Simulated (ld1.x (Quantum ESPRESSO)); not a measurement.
## Pseudopotential generation for V (Z = 23): ultrasoft, LDA (PZ), scalar-relativistic.

The input file (ld1.x (Quantum ESPRESSO) 7.5):

```
&input
   title='V', zed=23., rel=1, dft='PZ', iswitch=3,
   config='[Ar] 3d3 4s2 4p0',
   nld=3, rlderiv=4.50, eminld=-2.0, emaxld=5.0, deld=0.02
 /
 &inputp
   pseudotype=3, tm=.true., lloc=-1, rcloc=3.60,
   nlcc=.true., new_core_ps=.true.,
   which_augfun='PSQ', rmatch_augfun=1.35,
   file_pseudopw='V.UPF', file_wfcaegen='ae.wfc', file_wfcncgen='nc.wfc', file_beta='beta', file_chi='chi', file_wfcusgen='us.wfc'
 /
6
4S  1  0   2.00   0.00  2.05  2.55  0.0
4S  1  0   0.00   1.85  2.05  2.55  0.0
4P  2  1   0.00   0.00  3.05  4.15  0.0
4P  2  1   0.00   0.35  3.05  4.15  0.0
3D  3  2   3.00   0.00  1.35  1.75  0.0
3D  3  2   0.00   0.50  1.35  1.75  0.0
 &test
   configts(1)='3d3 4s2 4p0'
 /
```

Command:

```bash
ld1.x < V.in > V.out
```

Output (shortened: banner, matrices, multipoles, cross overlaps and the repeated all-electron block are left out):

```
Program LD1 v.7.5
     --------------------------- All-electron run ----------------------------

     V
     scalar relativistic calculation

     atomic number is 23.00
     dft =PZ   lsd =0 sic =0 latt =0  beta=0.20 tr2=1.0E-14
     Exchange-correlation= PZ
                           (   1   1   0   0   0   0   0)
     mesh =1181 r(mesh) = 100.93793 a.u. xmin = -7.00 dx = 0.01250
     1 Ry =  13.60569312 eV, c = 137.03599908

     n l     nl                  e(Ry)          e(Ha)          e(eV)
     1 0     1S 1( 2.00)      -393.3037      -196.6518     -5351.1689
     2 0     2S 1( 2.00)       -44.1790       -22.0895      -601.0860
     2 1     2P 1( 6.00)       -36.9577       -18.4788      -502.8345
     3 0     3S 1( 2.00)        -5.1322        -2.5661       -69.8273
     3 1     3P 1( 6.00)        -3.2306        -1.6153       -43.9546
     3 2     3D 1( 3.00)        -0.3954        -0.1977        -5.3801
     4 0     4S 1( 2.00)        -0.3567        -0.1783        -4.8529
     4 1     4P 1( 0.00)        -0.1125        -0.0562        -1.5301

     final scf error:  4.8E-16 reached in  27 iterations

     Etot =   -1894.116398 Ry,    -947.058199 Ha,  -25770.766454 eV

     Ekin =    1910.647897 Ry,     955.323949 Ha,   25995.688953 eV
     Encl =   -4512.265327 Ry,   -2256.132663 Ha,  -61392.497328 eV
     Eh   =     793.743503 Ry,     396.871751 Ha,   10799.430514 eV
     Exc  =     -86.242471 Ry,     -43.121235 Ha,   -1173.388593 eV

     normalization and overlap integrals

     s(1S/1S) =  1.000000  <r> =   0.0666  <r2> =    0.0060  r(max) =   0.0435
     s(2S/2S) =  1.000000  <r> =   0.3091  <r2> =    0.1129  r(max) =   0.2565
     s(2P/2P) =  1.000000  <r> =   0.2745  <r2> =    0.0929  r(max) =   0.2074
     s(3S/3S) =  1.000000  <r> =   0.9504  <r2> =    1.0435  r(max) =   0.8204
     s(3P/3P) =  1.000000  <r> =   1.0180  <r2> =    1.2241  r(max) =   0.8411
     s(3D/3D) =  1.000000  <r> =   1.4464  <r2> =    2.8383  r(max) =   0.8843
     s(4S/4S) =  1.000000  <r> =   3.3220  <r2> =   12.7668  r(max) =   2.7237
     s(4P/4P) =  1.000000  <r> =   4.6184  <r2> =   25.2147  r(max) =   3.6310

     ------------------------ End of All-electron run ------------------------

     --------------------- Generating US pseudopotential ---------------------

      Generating local potential from pseudized AE potential:
      Matching radius rcloc =   3.6000

      Local pseudo, rcloc= 3.631 Estimated cut-off energy=     1.83 Ry

      Computing core charge for nlcc:

       r > 1.49 : true rho core
      Core charge pseudized with two Bessel functions
      Integrated core pseudo-charge :   8.81
      Wfc-us  4S rcutus= 2.559  Estimated cut-off energy=     6.64 Ry
      Wfc-us  4S rcutus= 2.559  Estimated cut-off energy=    11.12 Ry
      Wfc-us  4P rcutus= 4.114  Estimated cut-off energy=     4.50 Ry
      Wfc-us  4P rcutus= 4.114  Estimated cut-off energy=     6.18 Ry
      Wfc-us  3D rcutus= 1.759  Estimated cut-off energy=    37.26 Ry
      Wfc-us  3D rcutus= 1.759  Estimated cut-off energy=    48.77 Ry

     Q pseudized with Bessel functions
     Expected ecutrho=     225.4117 due to l1=  2   l2=  2

     ------------------- End of pseudopotential generation -------------------

     Computing logarithmic derivative in   4.51893
     Computing logarithmic derivative in   4.51893
     Computing the partial wave expansion
     R is outside the sphere for l=    0 j= 0.00
     R is outside the sphere for l=    0 j= 0.00
     R is outside the sphere for l=    1 j= 0.00
     R is outside the sphere for l=    1 j= 0.00
     R is outside the sphere for l=    2 j= 0.00
     R is outside the sphere for l=    2 j= 0.00

     ---------------------- Testing the pseudopotential ----------------------

     V
     scalar relativistic calculation

     atomic number is 23.00   valence charge is  5.00
     dft =PZ   lsd =0 sic =0 latt =0  beta=0.20 tr2=1.0E-14
     mesh =1181 r(mesh) = 100.93793 xmin = -7.00 dx = 0.01250

     n l     nl             e AE (Ry)        e PS (Ry)    De AE-PS (Ry)
     3 2     3D   1( 3.00)       -0.39543       -0.39543        0.00000
     1 0     4S   1( 2.00)       -0.35668       -0.35668        0.00000
     2 1     4P   1( 0.00)       -0.11246       -0.11246        0.00000

     eps = 9.6E-18  iter =  4

     Etot =   -1894.116398 Ry,    -947.058199 Ha,  -25770.766454 eV
     Etotps =   -25.517773 Ry,     -12.758887 Ha,    -347.186991 eV

     Ekin =       9.312924 Ry,       4.656462 Ha,     126.708779 eV
     Encl =     -22.363572 Ry,     -11.181786 Ha,    -304.271901 eV
     Ehrt =      11.059068 Ry,       5.529534 Ha,     150.466285 eV
     Ecxc =     -18.382924 Ry,      -9.191462 Ha,    -250.112429 eV
     (Ecc =     -12.963431 Ry,      -6.481715 Ha,    -176.376461 eV)
     Epseu=      -5.143268 Ry,      -2.571634 Ha,     -69.977726 eV

     ---------------------- End of pseudopotential test ----------------------
```

Generation and configuration tests took about 1.4 s on one core of a shared server CPU.
